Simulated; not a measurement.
Nudged elastic band run: ClH₉OSiW

The input (input.yaml):

```yaml
crystal:
  periodic: [false, false, false]
  atoms:
    - { symbol: W, position_ang: [-0.092649, 0.096151, 0.356247] }
    - { symbol: Cl, position_ang: [-0.523028, -0.898103, 2.408404] }
    - { symbol: H, position_ang: [1.242876, -0.500526, -0.513265] }
    - { symbol: O, position_ang: [-0.386315, 1.886339, -0.217012] }
    - { symbol: H, position_ang: [-0.807437, 2.188189, -1.043745] }
    - { symbol: H, position_ang: [-1.649729, -0.29262, -0.146489] }
    - { symbol: H, position_ang: [-0.361402, -1.480337, -0.17483] }
    - { symbol: H, position_ang: [-0.36576, -0.172136, -1.282544] }
    - { symbol: Si, position_ang: [2.340237, 2.314128, 1.406037] }
    - { symbol: H, position_ang: [3.562015, 2.144211, 2.260906] }
    - { symbol: H, position_ang: [2.708958, 2.513779, -0.03] }
    - { symbol: H, position_ang: [1.462396, 3.413489, 1.919525] }
    - { symbol: H, position_ang: [1.566539, 1.004836, 1.541563] }
basis:
  gaussian: { orbitals: def2-SVP }
hamiltonian:
  xc: pbe
  dispersion: d4
neb:
  order_check: false
  images: 9
  f_tol: 0.03
  max_iterations: 60
  final_atoms:
    - { symbol: W, position_ang: [0.2250902, 0.31106943, -0.43030526] }
    - { symbol: Cl, position_ang: [-1.15872322, 2.11962835, 2.60145767] }
    - { symbol: H, position_ang: [1.5403015, 0.92604997, -1.33292664] }
    - { symbol: O, position_ang: [-1.29153811, 1.36503923, -0.52241817] }
    - { symbol: H, position_ang: [-1.57480221, 1.79309535, 0.32754535] }
    - { symbol: H, position_ang: [-0.08976716, -1.36114917, -0.33852787] }
    - { symbol: H, position_ang: [0.59670743, -0.45344123, 1.04752711] }
    - { symbol: H, position_ang: [0.5633809, -0.50261157, -1.87594179] }
    - { symbol: Si, position_ang: [2.10499002, 1.37388163, 0.86110486] }
    - { symbol: H, position_ang: [3.27242377, 0.41359812, 0.89848846] }
    - { symbol: H, position_ang: [2.61348276, 2.71686501, 0.39337909] }
    - { symbol: H, position_ang: [1.74474412, 1.60692184, 2.33691713] }
    - { symbol: H, position_ang: [0.15041101, 1.90845304, 2.51849707] }
  initial_path:
    images:
      - { positions_ang: [[-0.092649, 0.096151, 0.356247], [-0.523028, -0.898103, 2.408404], [1.242876, -0.500526, -0.513265], [-0.386315, 1.886339, -0.217012], [-0.807437, 2.188189, -1.043745], [-1.649729, -0.29262, -0.146489], [-0.361402, -1.480337, -0.17483], [-0.36576, -0.172136, -1.282544], [2.340237, 2.314128, 1.406037], [3.562015, 2.144211, 2.260906], [2.708958, 2.513779, -0.03], [1.462396, 3.413489, 1.919525], [1.566539, 1.004836, 1.541563]] }
      - { positions_ang: [[-0.07460838, 0.07917514, 0.2814946], [-0.4149274, -0.7293505, 2.47104857], [1.33780226, -0.39768116, -0.41660512], [-0.31002113, 1.89921389, -0.16781781], [-0.77489108, 2.21131586, -0.96862634], [-1.66426303, -0.23232697, -0.11820409], [-0.28918526, -1.52591628, -0.15160775], [-0.29559821, -0.12721702, -1.37343047], [2.23789428, 2.23040448, 1.30306515], [3.42778737, 1.96015607, 2.13552582], [2.64814512, 2.53178662, -0.07360166], [1.4004341, 3.30073286, 1.88868303], [1.46813236, 1.017107, 1.67487306]] }
      - { positions_ang: [[-0.05656777, 0.06219927, 0.2067422], [-0.30682679, -0.560598, 2.53369315], [1.43272852, -0.29483632, -0.31994523], [-0.23372727, 1.91208878, -0.11862361], [-0.74234516, 2.23444273, -0.89350768], [-1.67879706, -0.17203393, -0.08991918], [-0.21696853, -1.57149556, -0.1283855], [-0.22543641, -0.08229804, -1.46431693], [2.13555157, 2.14668096, 1.2000933], [3.29355974, 1.77610114, 2.01014564], [2.58733224, 2.54979425, -0.11720333], [1.3384722, 3.18797672, 1.85784106], [1.36972571, 1.029378, 1.80818312]] }
      - { positions_ang: [[-0.03852715, 0.04522341, 0.13198979], [-0.19872619, -0.3918455, 2.59633772], [1.52765478, -0.19199148, -0.22328535], [-0.1574334, 1.92496368, -0.06942942], [-0.70979924, 2.25756959, -0.81838902], [-1.69333109, -0.1117409, -0.06163427], [-0.14475179, -1.61707484, -0.10516325], [-0.15527462, -0.03737906, -1.5552034], [2.03320885, 2.06295744, 1.09712145], [3.15933211, 1.59204621, 1.88476546], [2.52651937, 2.56780187, -0.16080499], [1.2765103, 3.07522058, 1.82699908], [1.27131907, 1.041649, 1.94149318]] }
      - { positions_ang: [[-0.02048654, 0.02824755, 0.05723739], [-0.09062559, -0.223093, 2.65898229], [1.62258104, -0.08914665, -0.12662546], [-0.08113953, 1.93783857, -0.02023522], [-0.67725332, 2.28069645, -0.74327037], [-1.70786512, -0.05144786, -0.03334935], [-0.07253505, -1.66265412, -0.08194099], [-0.08511283, 0.00753992, -1.64608986], [1.93086613, 1.97923392, 0.99414961], [3.02510447, 1.40799128, 1.75938528], [2.46570649, 2.5858095, -0.20440666], [1.21454841, 2.96246444, 1.79615711], [1.17291243, 1.05392, 2.07480324]] }
      - { positions_ang: [[-0.00244592, 0.01127168, -0.01751501], [0.01747501, -0.05434051, 2.72162686], [1.7175073, 0.01369819, -0.02996558], [-0.00484567, 1.95071346, 0.02895897], [-0.6447074, 2.30382331, -0.66815171], [-1.72239915, 0.00884517, -0.00506444], [-0.00031831, -1.7082334, -0.05871874], [-0.01495103, 0.0524589, -1.73697633], [1.82852342, 1.8955104, 0.89117776], [2.89087684, 1.22393635, 1.6340051], [2.40489361, 2.60381712, -0.24800832], [1.15258651, 2.84970831, 1.76531514], [1.07450579, 1.066191, 2.20811329]] }
      - { positions_ang: [[0.0430613, 0.07123123, -0.10007306], [-0.21776463, 0.38045327, 2.69759302], [1.68206614, 0.19616855, -0.29055779], [-0.26218415, 1.83357861, -0.08131646], [-0.83072636, 2.20167772, -0.4690123], [-1.39587275, -0.2651537, -0.07175713], [0.11908684, -1.45727496, 0.16253043], [0.10071535, -0.0585552, -1.76476942], [1.88381674, 1.79118465, 0.88516318], [2.96718623, 1.06186871, 1.48690177], [2.44661144, 2.6264267, -0.11973084], [1.27101803, 2.60115101, 1.87963554], [0.88968683, 1.23464341, 2.27019005]] }
      - { positions_ang: [[0.08856853, 0.13119078, -0.18263111], [-0.45300428, 0.81524704, 2.67355919], [1.64662498, 0.3786389, -0.55115], [-0.51952264, 1.71644377, -0.19159188], [-1.01674532, 2.09953213, -0.26987288], [-1.06934635, -0.53915256, -0.13844981], [0.23849198, -1.20631653, 0.3837796], [0.21638174, -0.16956929, -1.79256252], [1.93911006, 1.68685889, 0.8791486], [3.04349561, 0.89980106, 1.33979845], [2.48832927, 2.64903628, 0.00854664], [1.38944955, 2.35259372, 1.99395593], [0.70486788, 1.40309582, 2.3322668]] }
      - { positions_ang: [[0.13407575, 0.19115033, -0.26518916], [-0.68824393, 1.25004081, 2.64952535], [1.61118382, 0.56110926, -0.81174222], [-0.77686113, 1.59930892, -0.30186731], [-1.20276429, 1.99738654, -0.07073347], [-0.74281996, -0.81315143, -0.2051425], [0.35789713, -0.95535809, 0.60502877], [0.33204813, -0.28058339, -1.82035561], [1.99440338, 1.58253314, 0.87313402], [3.119805, 0.73773341, 1.19269512], [2.5300471, 2.67164585, 0.13682413], [1.50788108, 2.10403643, 2.10827633], [0.52004892, 1.57154823, 2.39434356]] }
      - { positions_ang: [[0.17958298, 0.25110988, -0.34774721], [-0.92348358, 1.68483458, 2.62549151], [1.57574266, 0.74357961, -1.07233443], [-1.03419962, 1.48217407, -0.41214274], [-1.38878325, 1.89524095, 0.12840594], [-0.41629356, -1.0871503, -0.27183518], [0.47730228, -0.70439966, 0.82627794], [0.44771451, -0.39159748, -1.8481487], [2.0496967, 1.47820738, 0.86711944], [3.19611438, 0.57566576, 1.04559179], [2.57176493, 2.69425543, 0.26510161], [1.6263126, 1.85547914, 2.22259673], [0.33522997, 1.74000064, 2.45642031]] }
      - { positions_ang: [[0.2250902, 0.31106943, -0.43030526], [-1.15872322, 2.11962835, 2.60145767], [1.5403015, 0.92604997, -1.33292664], [-1.29153811, 1.36503923, -0.52241817], [-1.57480221, 1.79309535, 0.32754535], [-0.08976716, -1.36114917, -0.33852787], [0.59670743, -0.45344123, 1.04752711], [0.5633809, -0.50261157, -1.87594179], [2.10499002, 1.37388163, 0.86110486], [3.27242377, 0.41359812, 0.89848846], [2.61348276, 2.71686501, 0.39337909], [1.74474412, 1.60692184, 2.33691713], [0.15041101, 1.90845304, 2.51849707]] }
```

Launched with:

```bash
$ dft run input.yaml --threads 4 --pin off --max-ram 5120MiB --backend cpu --events-out ev --progress --plain --runs-dir out
```

Output, in part (warnings, iteration lines):

```
NEB end point (image 0): max|allowed force component| = 2.770e-2 eV/Å (the criterion of neb.relax_end_points is 1.000e-2)
NEB end point (image 10): max|allowed force component| = 2.579e-2 eV/Å (the criterion of neb.relax_end_points is 1.000e-2)
NEB iter   1: max|band force component| = 5.212e1 eV/Å  barrier→ = 14.9575 eV  barrier← = 14.4320 eV  Δτ_max = 0.2000 Å  (514 SCF iters)
NEB iter   2: max|band force component| = 8.463e0 eV/Å  barrier→ = 4.8078 eV  barrier← = 4.2823 eV  Δτ_max = 0.2000 Å  (359 SCF iters)
NEB iter   3: max|band force component| = 5.375e0 eV/Å  barrier→ = 3.9791 eV  barrier← = 3.4536 eV  Δτ_max = 0.2000 Å  (354 SCF iters)
NEB iter   4: max|band force component| = 2.692e0 eV/Å  barrier→ = 3.4465 eV  barrier← = 2.9210 eV  Δτ_max = 0.2000 Å  (332 SCF iters)
NEB iter   5: max|band force component| = 2.639e0 eV/Å  barrier→ = 2.8360 eV  barrier← = 2.3104 eV  Δτ_max = 0.1028 Å  (348 SCF iters)
NEB iter   6: max|band force component| = 2.636e0 eV/Å  barrier→ = 2.5604 eV  barrier← = 2.0348 eV  Δτ_max = 0.0508 Å  (343 SCF iters)
NEB iter   7: max|band force component| = 1.522e0 eV/Å  barrier→ = 2.4173 eV  barrier← = 1.8917 eV  Δτ_max = 0.0504 Å  (322 SCF iters)
NEB iter   8: max|band force component| = 5.676e-1 eV/Å  barrier→ = 2.2962 eV  barrier← = 1.7707 eV  Δτ_max = 0.1017 Å  (303 SCF iters)
NEB iter   9: max|band force component| = 5.898e-1 eV/Å  barrier→ = 2.1990 eV  barrier← = 1.6734 eV  Δτ_max = 0.1013 Å  (314 SCF iters)
NEB iter  10: max|band force component| = 6.920e-1 eV/Å  barrier→ = 2.0206 eV  barrier← = 1.4950 eV  Δτ_max = 0.0510 Å  (317 SCF iters)
NEB iter  11: max|band force component| = 5.661e-1 eV/Å  barrier→ = 1.9613 eV  barrier← = 1.4357 eV  Δτ_max = 0.0503 Å  (291 SCF iters)
NEB iter  12: max|band force component| = 3.349e-1 eV/Å  barrier→ = 1.9149 eV  barrier← = 1.3893 eV  CI = image 5  Δτ_max = 0.0505 Å  (293 SCF iters)
NEB iter  13: max|band force component| = 4.969e-1 eV/Å  barrier→ = 1.8837 eV  barrier← = 1.3582 eV  CI = image 5  Δτ_max = 0.0251 Å  (295 SCF iters)
NEB iter  14: max|band force component| = 4.355e-1 eV/Å  barrier→ = 1.8724 eV  barrier← = 1.3468 eV  CI = image 5  Δτ_max = 0.0251 Å  (294 SCF iters)
NEB iter  15: max|band force component| = 3.887e-1 eV/Å  barrier→ = 1.8671 eV  barrier← = 1.3415 eV  CI = image 5  Δτ_max = 0.0504 Å  (293 SCF iters)
NEB iter  16: max|band force component| = 3.963e-1 eV/Å  barrier→ = 1.8412 eV  barrier← = 1.3157 eV  CI = image 5  Δτ_max = 0.0998 Å  (294 SCF iters)
NEB iter  17: max|band force component| = 4.783e-1 eV/Å  barrier→ = 1.7861 eV  barrier← = 1.2606 eV  CI = image 5  Δτ_max = 0.0501 Å  (317 SCF iters)
NEB iter  18: max|band force component| = 4.807e-1 eV/Å  barrier→ = 1.7577 eV  barrier← = 1.2322 eV  CI = image 5  Δτ_max = 0.0252 Å  (292 SCF iters)
NEB iter  19: max|band force component| = 4.338e-1 eV/Å  barrier→ = 1.7459 eV  barrier← = 1.2204 eV  CI = image 5  Δτ_max = 0.0252 Å  (297 SCF iters)
NEB iter  20: max|band force component| = 4.577e-1 eV/Å  barrier→ = 1.7348 eV  barrier← = 1.2092 eV  CI = image 5  Δτ_max = 0.0252 Å  (294 SCF iters)
NEB iter  21: max|band force component| = 4.679e-1 eV/Å  barrier→ = 1.7263 eV  barrier← = 1.2007 eV  CI = image 5  Δτ_max = 0.0509 Å  (295 SCF iters)
NEB iter  22: max|band force component| = 5.229e-1 eV/Å  barrier→ = 1.7158 eV  barrier← = 1.1902 eV  CI = image 5  Δτ_max = 0.1023 Å  (297 SCF iters)
NEB iter  23: max|band force component| = 6.630e-1 eV/Å  barrier→ = 1.7258 eV  barrier← = 1.2002 eV  CI = image 5  Δτ_max = 0.1029 Å  (318 SCF iters)
NEB iter  24: max|band force component| = 7.450e-1 eV/Å  barrier→ = 1.8243 eV  barrier← = 1.2987 eV  CI = image 5  Δτ_max = 0.1021 Å  (310 SCF iters)
NEB iter  25: max|band force component| = 6.757e-1 eV/Å  barrier→ = 2.0338 eV  barrier← = 1.5082 eV  CI = image 5  Δτ_max = 0.1011 Å  (313 SCF iters)
NEB iter  26: max|band force component| = 6.508e-1 eV/Å  barrier→ = 2.1348 eV  barrier← = 1.6092 eV  CI = image 5  Δτ_max = 0.1002 Å  (316 SCF iters)
NEB iter  27: max|band force component| = 4.957e-1 eV/Å  barrier→ = 2.0641 eV  barrier← = 1.5385 eV  CI = image 5  Δτ_max = 0.1001 Å  (316 SCF iters)
NEB iter  28: max|band force component| = 4.669e-1 eV/Å  barrier→ = 2.0060 eV  barrier← = 1.4804 eV  CI = image 5  Δτ_max = 0.0501 Å  (310 SCF iters)
NEB iter  29: max|band force component| = 3.613e-1 eV/Å  barrier→ = 1.9841 eV  barrier← = 1.4585 eV  CI = image 5  Δτ_max = 0.0502 Å  (290 SCF iters)
NEB iter  30: max|band force component| = 3.714e-1 eV/Å  barrier→ = 1.9699 eV  barrier← = 1.4444 eV  CI = image 5  Δτ_max = 0.0250 Å  (289 SCF iters)
NEB iter  31: max|band force component| = 3.004e-1 eV/Å  barrier→ = 1.9594 eV  barrier← = 1.4338 eV  CI = image 5  Δτ_max = 0.0501 Å  (291 SCF iters)
NEB iter  32: max|band force component| = 2.593e-1 eV/Å  barrier→ = 1.9474 eV  barrier← = 1.4218 eV  CI = image 5  Δτ_max = 0.0502 Å  (290 SCF iters)
NEB iter  33: max|band force component| = 2.509e-1 eV/Å  barrier→ = 1.9449 eV  barrier← = 1.4193 eV  CI = image 5  Δτ_max = 0.1004 Å  (293 SCF iters)
NEB iter  34: max|band force component| = 2.749e-1 eV/Å  barrier→ = 1.9356 eV  barrier← = 1.4101 eV  CI = image 5  Δτ_max = 0.0499 Å  (299 SCF iters)
NEB iter  35: max|band force component| = 2.838e-1 eV/Å  barrier→ = 1.9329 eV  barrier← = 1.4073 eV  CI = image 5  Δτ_max = 0.0501 Å  (292 SCF iters)
NEB iter  36: max|band force component| = 2.836e-1 eV/Å  barrier→ = 1.9303 eV  barrier← = 1.4047 eV  CI = image 5  Δτ_max = 0.0503 Å  (293 SCF iters)
NEB iter  37: max|band force component| = 2.792e-1 eV/Å  barrier→ = 1.9284 eV  barrier← = 1.4028 eV  CI = image 5  Δτ_max = 0.1022 Å  (293 SCF iters)
NEB iter  38: max|band force component| = 3.098e-1 eV/Å  barrier→ = 1.9271 eV  barrier← = 1.4015 eV  CI = image 5  Δτ_max = 0.1999 Å  (301 SCF iters)
NEB iter  39: max|band force component| = 3.173e-1 eV/Å  barrier→ = 1.9262 eV  barrier← = 1.4006 eV  CI = image 5  Δτ_max = 0.0996 Å  (314 SCF iters)
NEB iter  40: max|band force component| = 4.246e-1 eV/Å  barrier→ = 1.9253 eV  barrier← = 1.3998 eV  CI = image 5  Δτ_max = 0.0503 Å  (296 SCF iters)
NEB iter  41: max|band force component| = 3.339e-1 eV/Å  barrier→ = 1.9237 eV  barrier← = 1.3981 eV  CI = image 5  Δτ_max = 0.0500 Å  (294 SCF iters)
NEB iter  42: max|band force component| = 2.328e-1 eV/Å  barrier→ = 1.9208 eV  barrier← = 1.3952 eV  CI = image 5  Δτ_max = 0.0501 Å  (295 SCF iters)
NEB iter  43: max|band force component| = 1.905e-1 eV/Å  barrier→ = 1.9155 eV  barrier← = 1.3900 eV  CI = image 5  Δτ_max = 0.0501 Å  (295 SCF iters)
NEB iter  44: max|band force component| = 2.643e-1 eV/Å  barrier→ = 1.9076 eV  barrier← = 1.3820 eV  CI = image 5  Δτ_max = 0.0250 Å  (295 SCF iters)
NEB iter  45: max|band force component| = 2.957e-1 eV/Å  barrier→ = 1.9024 eV  barrier← = 1.3769 eV  CI = image 5  Δτ_max = 0.0125 Å  (300 SCF iters)
NEB iter  46: max|band force component| = 2.783e-1 eV/Å  barrier→ = 1.8996 eV  barrier← = 1.3740 eV  CI = image 5  Δτ_max = 0.0125 Å  (305 SCF iters)
NEB iter  47: max|band force component| = 2.471e-1 eV/Å  barrier→ = 1.8965 eV  barrier← = 1.3710 eV  CI = image 5  Δτ_max = 0.0063 Å  (295 SCF iters)
NEB iter  48: max|band force component| = 2.615e-1 eV/Å  barrier→ = 1.8949 eV  barrier← = 1.3693 eV  CI = image 5  Δτ_max = 0.0063 Å  (304 SCF iters)
NEB iter  49: max|band force component| = 2.657e-1 eV/Å  barrier→ = 1.8931 eV  barrier← = 1.3675 eV  CI = image 5  Δτ_max = 0.0125 Å  (306 SCF iters)
NEB iter  50: max|band force component| = 2.719e-1 eV/Å  barrier→ = 1.8891 eV  barrier← = 1.3636 eV  CI = image 5  Δτ_max = 0.0251 Å  (299 SCF iters)
NEB iter  51: max|band force component| = 2.297e-1 eV/Å  barrier→ = 1.8806 eV  barrier← = 1.3550 eV  CI = image 5  Δτ_max = 0.0504 Å  (295 SCF iters)
NEB iter  52: max|band force component| = 2.625e-1 eV/Å  barrier→ = 1.8622 eV  barrier← = 1.3366 eV  CI = image 5  Δτ_max = 0.1019 Å  (294 SCF iters)
NEB iter  53: max|band force component| = 7.375e-1 eV/Å  barrier→ = 1.8184 eV  barrier← = 1.2929 eV  CI = image 5  Δτ_max = 0.0503 Å  (297 SCF iters)
NEB iter  54: max|band force component| = 2.815e-1 eV/Å  barrier→ = 1.7884 eV  barrier← = 1.2628 eV  CI = image 5  Δτ_max = 0.1011 Å  (291 SCF iters)
NEB iter  55: max|band force component| = 4.375e-1 eV/Å  barrier→ = 1.7103 eV  barrier← = 1.1848 eV  CI = image 5  Δτ_max = 0.0503 Å  (304 SCF iters)
NEB iter  56: max|band force component| = 3.202e-1 eV/Å  barrier→ = 1.6696 eV  barrier← = 1.1440 eV  CI = image 5  Δτ_max = 0.0999 Å  (290 SCF iters)
NEB iter  57: max|band force component| = 4.963e-1 eV/Å  barrier→ = 1.6337 eV  barrier← = 1.1081 eV  CI = image 5  Δτ_max = 0.1000 Å  (293 SCF iters)
NEB iter  58: max|band force component| = 7.010e-1 eV/Å  barrier→ = 1.6402 eV  barrier← = 1.1146 eV  CI = image 5  Δτ_max = 0.0504 Å  (304 SCF iters)
NEB iter  59: max|band force component| = 6.103e-1 eV/Å  barrier→ = 1.6042 eV  barrier← = 1.0786 eV  CI = image 5  Δτ_max = 0.1014 Å  (291 SCF iters)
NEB iter  60: max|band force component| = 5.810e-1 eV/Å  barrier→ = 1.5328 eV  barrier← = 1.0072 eV  CI = image 5  Δτ_max = 0.2000 Å  (288 SCF iters)
Error: NEB band did not converge after 60 iterations: max|band force component| = 5.81e-1 eV/Å (threshold 3.0e-2); raise `neb.max_iterations` in a new run, which can start from the last band evaluated (`neb.initial_path`, with `crystal.atoms` and `neb.final_atoms` set to its first and last images), …
```

The run ended unconverged. The band didn't meet its force threshold, so its energies are provisional: the largest band force was still 0.58 eV/Å, and over the last iterations the top moved between 1.53 and 1.64 eV. Neighbouring images lie up to 2.8 Å apart, so the band is torn or far too coarse. Inner images lie below an end point, which means an intermediate or an end that isn't the lowest structure nearby. The orbitals stay closed-shell, which can raise the energy where a bond breaks towards radicals; this wasn't checked here.

Final band (atoms are numbered from 1 in the order of the input):

| image | path coordinate (Å) | energy (eV) | W1–Cl2 (Å) | Si9–H13 (Å) | W1–Si9 (Å) |
| --- | --- | --- | --- | --- | --- |
| 0 | 0.00 | 0.00 | 2.32 | 1.53 | 3.46 |
| 1 | 2.65 | -0.01 | 2.33 | 1.53 | 3.30 |
| 2 | 5.31 | 0.01 | 2.33 | 1.53 | 3.52 |
| 3 | 7.97 | -0.04 | 2.31 | 1.51 | 4.25 |
| 4 | 10.62 | 0.02 | 2.34 | 1.51 | 3.52 |
| 5 | 13.27 | 1.53 | 2.58 | 1.89 | 2.75 |
| 6 | 16.07 | 0.88 | 2.37 | 2.37 | 2.51 |
| 7 | 18.87 | 1.00 | 2.43 | 2.95 | 2.52 |
| 8 | 21.66 | 0.63 | 2.35 | 3.04 | 2.41 |
| 9 | 24.46 | 0.68 | 2.41 | 2.17 | 2.36 |
| 10 | 27.25 | 0.53 | 3.79 | 2.62 | 2.52 |

Run time: 8.7 min on 4 threads of Intel(R) Xeon(R) 6975P-C (Granite Rapids) (shared host), peak memory 0.22 GiB.
